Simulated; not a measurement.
Program: an electronic-structure code. Geometries: PBE0-D4/def2-TZVP. ΔE: electronic, gas phase. CCSD(T)/CBS adds triple-zeta CCSD(T) − MP2 to the extrapolated MP2 energy (def2 sets, frozen cores). DFT in def2-TZVPP. One conformer a species, not always the lowest.

`BC[SiH](N)Cl` + `SBS` → `BSBS` + `C[SiH](N)Cl`  (ligand exchange at a B–C bond)

Q: Is it downhill or uphill in electronic energy at CCSD(T)/CBS, and by how much? (Best estimate.)

A: Computed: Downhill: ΔE = -62.6 kJ/mol.

Q: What do these levels give: PBE-D4, ωB97X-V, r2SCAN, HF/def2-TZVPP, SCS-MP2/def2-TZVPP, CCSD/CBS(def2)? (An estimate is asked.)

A: Computed: PBE-D4 -62.4, ωB97X-V -59.4, r2SCAN -62.2, HF/def2-TZVPP -61.6, SCS-MP2/def2-TZVPP -62.7, CCSD/CBS(def2) -61.2 kJ/mol.

Largest T1 diagnostic among the species: 0.015.

Wall-clock times of runs on species here: PBE0-D4/def2-TZVP vibrational analysis (3 runs), 46 to 95 s each. They ran on 2 threads of AMD EPYC 7R13 or Intel Xeon Platinum 8124M (where recorded), plus one NVIDIA H100 GPU for one of the runs. Some shared hosts and GPUs; development build.
